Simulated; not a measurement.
Results at the PBE0-D4/def2-TZVP geometry: HOMO–LUMO gap (ωB97M-V/def2-TZVPP) 12.05 eV; zero-point energy (PBE0-D4/def2-TZVP) 246.4 kJ/mol; HOMO energy (ωB97M-V/def2-TZVPP) -10.09 eV.

Each molecule was computed in one conformer, which needn't be the lowest.

Question: Which molecule gave them?
A. `CC/C(F)=C\F`
B. `C/C=C/C(F)F`
C. `FCOC(F)(F)F`
D. `FCC(F)(CF)CF`

Answer: B. The others give `CC/C(F)=C\F`: 11.82, 246.3, -9.38; `FCOC(F)(F)F`: 15.90, 133.3, -12.80; `FCC(F)(CF)CF`: 14.68, 270.2, -11.92.

Wall-clock times of runs on species here: PBE0-D4/def2-TZVP vibrational analysis (4 runs), 2.3 to 2.9 min each. They ran on 2 to 4 threads of AMD EPYC 7R13 or Arm Neoverse V1 (where recorded), plus one NVIDIA H100 GPU for one of the runs. Some shared hosts and GPUs; development build.
